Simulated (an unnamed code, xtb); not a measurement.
System: C$_{3}$H$_{7}$F (charge 0, singlet). SMILES: CCCF
Geometry from a B3LYP-D3(BJ)/def2-TZVP (unnamed code) optimisation:
```
C
H 1 1.0935
H 1 1.0951 2 106.65
C 1 1.5122 2 108.61 3 -115.47
H 4 1.0922 1 111.64 2 58.60
H 4 1.0936 5 109.20 1 -123.78
F 4 1.4010 5 107.07 6 -115.46
C 1 1.5260 2 110.34 3 119.82
H 8 1.0902 1 110.82 2 62.56
H 8 1.0909 9 108.05 1 121.89
H 8 1.0927 9 107.88 10 116.36
```
Charge 0, spin multiplicity 1.

Harmonic wavenumbers from GFN2-xTB (xtb, at its own minimum), cm⁻¹: 119, 211, 314, 464, 803, 905, 923, 993, 1105, 1116, 1143, 1228, 1253, 1327, 1343, 1415, 1448, 1471, 1499, 1501, 2941, 2948, 2988, 2996, 3035, 3045, 3049.

**Question.** Give the harmonic wavenumbers at B3LYP-D3(BJ)/def2-TZVP (unnamed code, finite differences of forces, unscaled).

**Answer.** 143, 218, 318, 480, 772, 873, 925, 973, 1076, 1123, 1177, 1274, 1304, 1385, 1410, 1426, 1477, 1497, 1509, 1513, 3023, 3031, 3034, 3057, 3081, 3095, 3111 cm⁻¹. Zero-point energy 60.5 kcal/mol.

**Question.** From these and the geometry, give the ideal-gas thermochemistry at 298.15 K and 1 atm (rigid rotor, harmonic oscillator).

**Answer.** Point group C1, rotational symmetry number 1. Rotational constants 14.58, 5.052, 4.274 GHz. S(trans) 38.30, S(rot) 24.44, S(vib) 7.71, S(elec, spin only) 0.00, S 70.4 cal/(mol K). H(298) - H(0) 3.75 kcal/mol; G - E(el) 43.2 kcal/mol.
